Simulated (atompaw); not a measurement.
## Zn PAW (atompaw): all-electron and pseudo phase curves

* Element: zinc (Zn)
* Generator: atompaw 4.2.0.5
* Type: PAW
* Functional: PBEsol
* Relativity: scalar-relativistic
* Frozen core: [Ne]
* Valence charge: 20
* Reference configuration: 3s2 3p6 3d10 4s2 4p0
* Partial waves: 3s (bound): rc 0.85 bohr; 4s (bound): rc 1.35 bohr; 3p (bound): rc 0.95 bohr; 4p (bound, empty): rc 1.55 bohr; 3d (bound): rc 0.80 bohr; 3d channel at 2.3 Ry: rc 1.55 bohr
* Local potential: bessel scheme, radius 1.55 bohr
* Core correction: smooth core density matched at 1.20 bohr
* Augmentation charge: besselshape compensation charge, radius 1.25 bohr; PAW radius 1.55 bohr; waves and projectors: custom rrkj gramschmidtortho

The phase is arctan(r·u′/u) with u = r·R(r), unwrapped; energies in Ry, scanned from -11 to 5 Ry. A pole is an energy at which the radial function vanishes at the test radius. The pseudo phase is shifted by a multiple of π to meet the all-electron one at the reference energy, and phase errors are pseudo minus all-electron; the curves can meet again beyond the range given. Levels narrower than the energy grid can be missing from the lists of poles.

```tsv
channel	radius (bohr)	reference energy (Ry)	poles, all-electron	poles, pseudo	unbroken range about the reference energy with phases within 0.05 rad	phase error 1 Ry above the reference energy (rad)
s	1.56	-0.44	-9.30	-9.30	the whole range	+0.001
p	1.56	-0.08	-5.83	-5.83	the whole range	-0.001
d	1.56	-0.75	-0.05	-0.05	the whole range	-0.000
```

Phases in the s channel:

| E (Ry) | all-electron | pseudo |
| --- | --- | --- |
| -11.00 | 1.313 | 1.313 |
| -10.76 | 1.298 | 1.299 |
| -10.52 | 1.278 | 1.278 |
| -10.28 | 1.244 | 1.244 |
| -10.04 | 1.173 | 1.174 |
| -9.80 | 0.927 | 0.929 |
| -9.56 | -0.989 | -0.989 |
| -9.32 | -1.556 | -1.556 |
| -9.08 | -1.660 | -1.660 |
| -8.84 | -1.704 | -1.704 |
| -8.60 | -1.730 | -1.730 |
| -8.36 | -1.747 | -1.747 |
| -8.12 | -1.760 | -1.760 |
| -7.88 | -1.771 | -1.771 |
| -7.64 | -1.781 | -1.780 |
| -7.40 | -1.789 | -1.789 |
| -7.16 | -1.797 | -1.797 |
| -6.92 | -1.805 | -1.804 |
| -6.68 | -1.812 | -1.812 |
| -6.44 | -1.820 | -1.819 |
| -6.20 | -1.827 | -1.827 |
| -5.96 | -1.835 | -1.834 |
| -5.72 | -1.842 | -1.842 |
| -5.48 | -1.851 | -1.850 |
| -5.24 | -1.859 | -1.858 |
| -5.00 | -1.868 | -1.867 |
| -4.76 | -1.877 | -1.876 |
| -4.52 | -1.887 | -1.886 |
| -4.28 | -1.897 | -1.897 |
| -4.04 | -1.909 | -1.908 |
| -3.80 | -1.921 | -1.920 |
| -3.56 | -1.934 | -1.933 |
| -3.32 | -1.948 | -1.947 |
| -3.08 | -1.964 | -1.963 |
| -2.84 | -1.980 | -1.980 |
| -2.60 | -1.999 | -1.999 |
| -2.36 | -2.020 | -2.020 |
| -2.12 | -2.044 | -2.043 |
| -1.88 | -2.070 | -2.070 |
| -1.64 | -2.100 | -2.100 |
| -1.40 | -2.134 | -2.134 |
| -1.16 | -2.173 | -2.173 |
| -0.92 | -2.219 | -2.219 |
| -0.68 | -2.273 | -2.273 |
| -0.44 | -2.336 | -2.336 |
| -0.20 | -2.411 | -2.411 |
| 0.04 | -2.502 | -2.502 |
| 0.28 | -2.610 | -2.609 |
| 0.52 | -2.739 | -2.738 |
| 0.76 | -2.889 | -2.887 |
| 1.00 | -3.058 | -3.055 |
| 1.24 | -3.240 | -3.236 |
| 1.48 | -3.423 | -3.418 |
| 1.72 | -3.596 | -3.589 |
| 1.96 | -3.751 | -3.743 |
| 2.20 | -3.884 | -3.876 |
| 2.44 | -3.996 | -3.988 |
| 2.68 | -4.090 | -4.082 |
| 2.92 | -4.168 | -4.160 |
| 3.16 | -4.234 | -4.226 |
| 3.40 | -4.290 | -4.282 |
| 3.64 | -4.337 | -4.329 |
| 3.88 | -4.378 | -4.370 |
| 4.12 | -4.413 | -4.405 |
| 4.36 | -4.444 | -4.436 |
| 4.60 | -4.472 | -4.463 |
| 4.84 | -4.496 | -4.487 |

The atompaw run behind this took 5.9 s of wall time on one thread (processor not recorded).
